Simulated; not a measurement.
Correlation energies from several functionals, in hartree. Species: Kr3+ [Ar] 3d10 4s2 4p3; Hg [Hg]; Ba2+ [Xe]; Al12+ 1s1; No [Rn] 5f14 7s2. Method: non-relativistic Kohn-Sham, r2SCAN, spin-polarised, spherical densities, point nucleus; meta-GGA in the generalised Kohn-Sham scheme; computed with a radial shooting solver on a logarithmic mesh with Libxc functionals. Every spin shell is full or empty, so the densities are truly spherical. Functionals are evaluated on that one density, not self-consistently.

[
 {"functional": "PW92", "Kr3+": "-3.0860", "Hg": "-8.3229", "Ba2+": "-5.2973", "Al12+": "-0.053512", "No": "-10.973"},
 {"functional": "PZ", "Kr3+": "-3.0800", "Hg": "-8.3297", "Ba2+": "-5.2981", "Al12+": "-0.054031", "No": "-10.987"},
 {"functional": "Chachiyo", "Kr3+": "-3.0404", "Hg": "-8.2312", "Ba2+": "-5.2304", "Al12+": "-0.053114", "No": "-10.863"},
 {"functional": "AM05", "Kr3+": "-2.8546", "Hg": "-7.8417", "Ba2+": "-4.9444", "Al12+": "-0.046673", "No": "-10.394"},
 {"functional": "OP (B88)", "Kr3+": "-1.5619", "Hg": "-4.2559", "Ba2+": "-2.7196", "Al12+": "0", "No": "-5.5650"},
 {"functional": "revTPSS", "Kr3+": "-1.6565", "Hg": "-4.9465", "Ba2+": "-3.0135", "Al12+": "0", "No": "-6.6640"},
 {"functional": "SCAN", "Kr3+": "-1.6327", "Hg": "-4.9423", "Ba2+": "-2.9626", "Al12+": "0", "No": "-6.6863"},
 {"functional": "B95", "Kr3+": "-1.9800", "Hg": "-6.0738", "Ba2+": "-3.6570", "Al12+": "0", "No": "-8.2702"}
]

Timing: 5 timed runs behind this needed 0.03 to 0.24 s of wall time each (median 0.14 s), on one thread (processor not recorded).
